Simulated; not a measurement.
`CO[Si]Cl` + `CC(N)F` → `CNC(C)F` + `O[Si]Cl`  (substitution at a C–O bond)

Isolated molecules relaxed with PBE0-D4/def2-TZVP; ΔE leaves out vibrations. CBS: MP2 limit from def2 TZ/QZ plus the TZ coupled-cluster correction, frozen cores. This one scheme is used for every species. Functionals use def2-TZVPP. One conformer a species, not always the lowest.

`CO[Si]Cl`:

Cartesian coordinates in Å:
```
C -0.653 -0.475 0.284
O 0.360 0.348 0.825
Si 1.591 1.241 0.258
Cl 1.460 0.958 -1.835
H -0.595 -0.508 -0.806
H -0.539 -1.483 0.686
H -1.624 -0.081 0.588
```

`CC(N)F`:

Z-matrix (Å, degrees):
```
C
C 1 1.506
H 1 1.093 2 110.0
H 1 1.090 2 110.1 3 -119.9
H 1 1.090 2 110.3 3 119.5
N 2 1.409 1 112.2 3 57.8
F 2 1.415 1 107.3 3 -65.5
H 2 1.094 1 111.6 3 -179.6
H 6 1.011 2 112.2 1 -179.3
H 6 1.012 2 111.8 1 -56.1
```

`CNC(C)F`:

```xyz
13

C    -0.412   -0.286    1.835
N    -0.641   -0.104    0.416
C     0.504   -0.029   -0.391
C     0.172    0.135   -1.849
F     1.337    1.063   -0.026
H     0.132    0.542    2.304
H     0.164   -1.201    1.990
H    -1.370   -0.410    2.343
H    -1.271    0.664    0.227
H     1.123   -0.914   -0.210
H    -0.383   -0.733   -2.208
H    -0.438    1.030   -1.998
H     1.085    0.243   -2.434
```

`O[Si]Cl`:

Z-matrix (Å, degrees):
```
O
Si 1 1.637
H 1 0.963 2 120.4
Cl 2 2.110 1 101.3 3 -0.0
```

```tsv
level	ΔE (kcal/mol)
PBE-D4	-4.5
MP2/def2-TZVPP	-5.6
HF/CBS(def2)	-3.8
CCSD/CBS(def2)	-5.4
```

Problem. What does CCSD(T)/CBS give? (Best estimate.)

Solution. The calculation gave: -5.3 kcal/mol. The listed levels differ from it by 0.8, -0.3, 1.5, -0.1 kcal/mol.

Largest T1 diagnostic among the species: 0.014.

In def2-TZVPP, CCSD(T) changes the Hartree–Fock value by −1.2 kcal/mol (the triples alone add +0.0 kcal/mol) and MP2 changes it by −1.7 kcal/mol.

CCSD(T)/CBS has its own doubt, a few kJ/mol and more with outer-core shells, so smaller differences from it don't rank the levels.

Wall times of runs on species here (4 to 13 atoms): PBE-D4/def2-TZVPP single point (4 runs), 1 to 2.7 s each on 2 to 4 threads; PBE0-D4/def2-TZVPP single point (4 runs), 1.1 to 3.1 s each on 2 to 4 threads; PBE0-D4/def2-TZVP relaxation (4 runs), 9.5 to 24 s each on 2 to 4 threads; CCSD(T)/def2-TZVPP single point (4 runs), 4.7 s to 4.2 min each on 2 to 4 threads; PBE0-D4/def2-TZVP vibrational analysis (3 runs), 26 s to 1.9 min each on 2 threads. They ran on Arm Neoverse V1 or Arm Neoverse V2 (where recorded). Some hosts were shared, so the times are rough. The program was a development build.
